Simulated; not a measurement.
Reactions of C2H8GeO2 (`C[O][GeH2][O]C`).

Calculated with an electronic-structure code (gas phase, PBE0-D4/def2-TZVP geometries, no zero-point term in ΔE). CCSD(T)/CBS adds triple-zeta CCSD(T) − MP2 to the extrapolated MP2 energy (def2 sets, frozen cores). This one scheme is used for every species, atoms too. For atomizations the MP2-based limit and the directly extrapolated one differ by several kJ/mol either way, and by 10 to 25 for some Ge, Se and Sn compounds, so smaller differences from it don't rank the levels. Open shells (•) are unrestricted, without spin–orbit coupling. Spin–orbit coupling would lower the free atoms: a little for C, O; clearly for Ge. For Ge, Se outer-core shells are correlated without core-valence functions, so the limit isn't a true one: a few kJ/mol of doubt a bond, and 10 to 20 or more in all where bonds break to atoms. Scalar relativity is left out up to krypton. One conformer a species, not always the lowest.

```csv
reaction,MP2/CBS(def2) (kJ/mol)
`C[O][GeH2][O]C` → `C[O][GeH]` + CH₃OH,153
`C[O][GeH2][O]C` → 2 C• + Ge• + 8 H• + 2 O•,4717
`C[O][GeH2][O]C` + H₂S → `C[O][GeH2][SH]` + CH₃OH,-15
`C[O][GeH2][O]C` + H₂Se → `C[O][GeH2][SeH]` + CH₃OH,-28
`C[O][GeH2][O]C` + HCl → `C[O][GeH2][Cl]` + CH₃OH,-31
`C[O][GeH2][O]C` + H₂O → `C[O][GeH2][OH]` + CH₃OH,13
```

**Question.** Give the CCSD(T)/CBS values in the same order. (Best estimate.)

**Answer.** The program gave: 140, 4659, -13, -25, -29, 11 kJ/mol.

Largest T1 diagnostic: 0.016, for `C[O][GeH]`.

Wall-clock times of runs on species here (2 to 13 atoms): PBE0-D4/def2-TZVP relaxation (11 runs), 0.6 to 43 s each on 2 to 4 threads, plus one NVIDIA H100 GPU for 2 of the runs; PBE0-D4/def2-TZVP vibrational analysis (9 runs), 0.8 s to 7.5 min each on 2 to 4 threads. They ran on various AMD EPYC and Arm Neoverse processors (where recorded). Some hosts and some GPUs were shared, and the program was a development build.
